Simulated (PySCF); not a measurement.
Isomers of C6H11O2P and their computed core-level spectra.

The calculation used delta-SCF UKS SCAN, pcX-2 on the ionised atom, pcseg-1 elsewhere, spin-free X2C in PySCF 2.14.0. Geometries: PBE0-D3(BJ)/def2-SVP; isolated species, one conformer each.

Line lists (1s up to Mg, 2p3/2 beyond; areas count atoms within a level, one atom standing for each set equivalent by bonding):
1. C 1s: 290.50 (area 1), 290.67 (area 1), 290.96 (area 1), 290.98 (area 1), 291.07 (area 1), 292.06 (area 1) eV; O 1s: 536.22 (area 1), 538.50 (area 1) eV; P 2p3/2: 137.96 eV
2. C 1s: 290.51 (area 1), 290.76 (area 1), 290.87 (area 1), 290.91 (area 1), 291.01 (area 1), 293.24 (area 1) eV; O 1s: 536.34 (area 1), 537.42 (area 1) eV; P 2p3/2: 138.22 eV
3. C 1s: 290.10 (area 1), 290.33 (area 1), 290.71 (area 1), 290.73 (area 1), 290.78 (area 1), 290.81 (area 1) eV; O 1s: 536.04 (area 1), 539.02 (area 1) eV; P 2p3/2: 138.31 eV
4. C 1s: 291.01 (area 2), 291.08 (area 2), 291.11 (area 1), 293.31 (area 1) eV; O 1s: 536.04 (area 1), 537.68 (area 1) eV; P 2p3/2: 137.87 eV

Structures:
A. `CP1(=O)CCC(=O)CC1`
B. `O=[P@@H](CO)C1=CCCC1`
C. `C/C=C\[P@H](=O)CC(C)=O`
D. `C[P@@](=O)(O)C1=CCCC1`

**Question.** Match each list to its structure.

**Answer.** 
- 1 = B: another candidate has the same counts of sites, so positions decide. C 1s: 290.50 fully substituted alkene carbon, 290.67 alkene CH carbon, 290.96 ring CH2 carbon, 290.98 allylic carbon, 291.07 allylic carbon, 292.06 carbinol carbon (C–OH); O 1s: 536.22 phosphoryl oxygen, 538.50 alcohol oxygen; P 2p3/2: 137.96 phosphoryl phosphorus.
- 2 = C: another candidate has the same counts of sites, so positions decide. C 1s: 290.51 alkene CH carbon, 290.76 methyl carbon next to a carbonyl, 290.87 allylic carbon, 290.91 sp3 carbon bound to phosphorus, 291.01 alkene CH carbon, 293.24 ketone carbonyl carbon; O 1s: 536.34 phosphoryl oxygen, 537.42 ketone oxygen; P 2p3/2: 138.22 phosphoryl phosphorus.
- 3 = D: another candidate has the same counts of sites, so positions decide. C 1s: 290.10 fully substituted alkene carbon, 290.33 alkene CH carbon, 290.71 allylic carbon, 290.73 ring CH2 carbon, 290.78 sp3 carbon bound to phosphorus, 290.81 allylic carbon; O 1s: 536.04 phosphoryl oxygen, 539.02 hydroxyl oxygen; P 2p3/2: 138.31 phosphoryl phosphorus.
- 4 = A: no other candidate has these counts of sites. C 1s: 291.01 sp3 carbon bound to phosphorus (×2), 291.08 sp3 carbon next to a carbonyl (×2), 291.11 sp3 carbon bound to phosphorus, 293.31 ketone carbonyl carbon; O 1s: 536.04 phosphoryl oxygen, 537.68 ketone oxygen; P 2p3/2: 137.87 phosphoryl phosphorus.

Spin–orbit coupling isn't in the SCF: each 2p doublet comes from a relaxed spin-free hole plus a matrix of the shell (mean-field spin–orbit coupling and the ground-state 2p splitting), with 2p3/2 averaged over its two sublevels. 1 of these hole states is spin-contaminated (⟨S²⟩ 0.91, against 0.75; counted from 0.85) and less certain.

Time and hardware: 4 timed runs behind this (inputs of 20 atoms) took 3.3 to 5.4 min of wall time each, on one thread of various Arm Neoverse and Intel Xeon processors. The hosts were shared with other jobs.
